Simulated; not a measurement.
Reactions of `C[S][SnH]([CH3])[F]`.

Gas-phase electronic energies from the program, PBE0-D4/def2-TZVP geometries. CCSD(T)/CBS adds triple-zeta CCSD(T) − MP2 to the extrapolated MP2 energy (def2 sets, frozen cores). This one scheme is used for every species, atoms too. For atomizations the MP2-based limit and the directly extrapolated one differ by several kJ/mol either way, and by 10 to 25 for some Ge, Se and Sn compounds, so smaller differences from it don't rank the levels. Open shells (•) are unrestricted, without spin–orbit coupling. Spin–orbit coupling would lower the free atoms: a little for C, F, S; strongly for Sn. Elements past krypton have def2 core potentials. For Sn outer-core shells are correlated without core-valence functions, so the limit isn't a true one: a few kJ/mol of doubt a bond, and 10 to 20 or more in all where bonds break to atoms. Each species was taken in one conformer, which may not be the lowest.

Order these by ΔE at CCSD(T)/CBS, lowest first. (Estimate.)
A. `C[S][SnH]([CH3])[F]` + H₂S → `[CH3][SnH]([F])[SH]` + CH₃SH
B. `C[S][SnH]([CH3])[F]` + `N[SiH](N)S` → `CN[SiH](N)S` + `[CH3][SnH]([F])[SH]`
C. `C[S][SnH]([CH3])[F]` + `CCO` → `CC[O][SnH]([CH3])[F]` + CH₃SH
D. `C[S][SnH]([CH3])[F]` + HCl → `C[S][SnH]([F])[Cl]` + CH₄
E. `C[S][SnH]([CH3])[F]` → CH₄ + `C[S][Sn][F]`
F. `C[S][SnH]([CH3])[F]` → `[CH2]` (triplet) + `[CH3][SnH]([F])[SH]`
G. `C[S][SnH]([CH3])[F]` + H₂ → `[CH3][SnH2][F]` + CH₃SH
H. `C[S][SnH]([CH3])[F]` → 2 C• + F• + 7 H• + S• + Sn•

D (-104.6 kJ/mol), E (-48.5 kJ/mol), A (-1.1 kJ/mol), B (+25.3 kJ/mol), C (+33.8 kJ/mol), G (+53.8 kJ/mol), F (+420.5 kJ/mol), H (+4125.4 kJ/mol).

Largest T1 diagnostic: 0.016, for `C[S][Sn][F]`.

Wall-clock times of runs on species here (2 to 15 atoms): PBE0-D4/def2-TZVP relaxation (15 runs), 0.15 s to 2.1 min each on 2 to 4 threads, plus one NVIDIA H100 GPU for 2 of the runs; PBE0-D4/def2-TZVP vibrational analysis (13 runs), 0.15 s to 3.1 min each on 2 to 4 threads, plus one NVIDIA H100 GPU for one of the runs. They ran on various AMD EPYC, Arm Neoverse and Intel Xeon processors (where recorded). Some hosts and some GPUs were shared, and the program was a development build.
